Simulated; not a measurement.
Reaction (ligand exchange at the Si–C bond): `BOC([SiH3])[SiH3]` + `[OH][Cd][F]` → `[F][Cd][O][SiH3]` + `BOC[SiH3]`

Program: an electronic-structure code. Geometries: PBE0-D4/def2-TZVP. ΔE: electronic, gas phase. CCSD(T)/CBS is the MP2 limit (def2-TZVPP, def2-QZVPP) plus CCSD(T) − MP2 in def2-TZVPP, frozen cores. Functionals use def2-TZVPP. def2 core potentials past Kr. For Cd outer-core shells are correlated without core-valence functions, which leaves a few kJ/mol of doubt a bond. Each species was taken in one conformer, which may not be the lowest.

`BOC([SiH3])[SiH3]`:

Z-matrix (Å, degrees):
```
C
O 1 1.436
Si 1 1.893 2 108.7
Si 1 1.893 2 108.7 3 124.2
H 1 1.100 2 109.9 3 -117.9
B 2 1.342 1 122.3 3 117.9
H 3 1.487 1 108.5 2 -177.7
H 3 1.484 1 110.1 2 62.4
H 3 1.486 1 109.4 2 -58.0
H 4 1.487 1 108.6 2 177.9
H 4 1.486 1 109.4 2 58.1
H 4 1.484 1 110.1 2 -62.2
H 6 1.196 2 116.6 1 180.0
H 6 1.203 2 120.1 1 0.0
```

`[OH][Cd][F]`:

Cartesian coordinates in Å:
```
O -0.123 -0.752 1.151
Cd 0.318 0.278 -0.448
F 0.875 1.273 -2.003
H -1.070 -0.800 1.300
```

`[F][Cd][O][SiH3]`:

Cartesian coordinates in Å:
```
F -3.280 -1.159 -1.871
Cd -1.903 -0.424 -0.748
O -0.581 0.360 0.443
Si 1.045 0.314 0.520
H 1.675 0.922 -0.688
H 1.556 -1.085 0.623
H 1.488 1.071 1.720
```

`BOC[SiH3]`:

Z-matrix (Å, degrees):
```
C
O 1 1.424
Si 1 1.893 2 110.3
H 1 1.094 2 107.9 3 120.2
H 1 1.097 2 110.5 3 -122.4
B 2 1.340 1 122.3 3 113.9
H 3 1.484 1 110.2 2 58.9
H 3 1.486 1 109.3 2 -61.6
H 3 1.488 1 108.5 2 178.9
H 6 1.196 2 116.8 1 -179.0
H 6 1.203 2 120.2 1 1.1
```

| level | ΔE (kJ/mol) | difference from CCSD(T)/CBS |
| --- | --- | --- |
| PBE-D4 | -94.7 | 17.7 |
| BLYP-D4 | -103.3 | 9.1 |
| PBE0-D4 | -105.0 | 7.4 |
| r2SCAN0-D4 | -116.3 | -3.9 |
| BHLYP-D4 | -124.7 | -12.3 |
| ωB97M-V | -113.5 | -1.1 |
| B2PLYP | -120.5 | -8.1 |
| PBE | -99.6 | 12.8 |
| PBE0 | -109.4 | 3.0 |
| BHLYP | -131.1 | -18.7 |
| CAM-B3LYP | -123.2 | -10.8 |
| CCSD(T)/def2-SVP | -118.7 | -6.3 |
| HF/def2-TZVPP | -149.3 | -36.9 |
| SCS-MP2/def2-TZVPP | -123.7 | -11.3 |
| MP2/CBS(def2) | -113.2 | -0.8 |
| CCSD/CBS(def2) | -117.1 | -4.7 |
| CCSD(T)/CBS | -112.4 | 0 |

Largest T1 diagnostic among the species: 0.017.

From r2SCAN to r2SCAN0 (25 % exact exchange), in def2-TZVPP and without D4, ΔE moves by −5.7 kJ/mol. Leaving LDA and LC-ωPBE aside and taking each functional with its dispersion term where it has one, the values, not all of them listed here, spread over 32.5 kJ/mol, from BHLYP-D4 to revPBE-D4. LDA lies +5.3 kJ/mol from PBE without D4. The D4 term adds +7.7 kJ/mol with B3LYP and +4.4 kJ/mol with PBE0; it sums over pairs of atoms, weighted by their polarisabilities, and B3LYP, whose exchange is more repulsive, gets the larger term.

B3LYP here is the variant with VWN-RPA as its local correlation; programs differ in this.

CCSD(T)/CBS has its own doubt, a few kJ/mol and more with outer-core shells, so smaller differences from it don't rank the levels.

Wall times of runs on species here (4 to 14 atoms): revPBE-D4/def2-TZVPP single point (4 runs), 1.2 to 3.2 s each; PBE0-D4/def2-TZVPP single point (4 runs), 1.6 to 4.6 s each; LC-wPBE/def2-TZVPP single point (3 runs), 1.4 to 3.9 s each; B97M-V/def2-TZVPP single point (4 runs), 4.8 to 13 s each; MP2/def2-QZVPP single point (4 runs), 6.5 to 35 s each; CCSD(T)/def2-TZVPP single point (4 runs), 13 s to 17 min each. They ran on 2 to 4 threads of Arm Neoverse V1 or Arm Neoverse V2 (where recorded). Some hosts were shared, and the program was a development build.
